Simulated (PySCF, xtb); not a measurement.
B(H)2(F)(OH2) (BFH4O), SMILES BF.O (of its parts, which are bonded in the computed structure), neutral, multiplicity 1.

GFN2-xTB run with xtb at its own geometry gives an orbital gap of 8.95 eV and a dipole moment of 4.63 D.

The structure is a stationary point at r2SCAN-D4/def2-TZVP.

### Question
What does PBE/def2-TZVPD in PySCF give? (The exact figures need the calculation; the answer reports its results.)

### Answer
gap 5.02 eV (levels -6.58 and -1.56 eV), dipole 3.92 D.
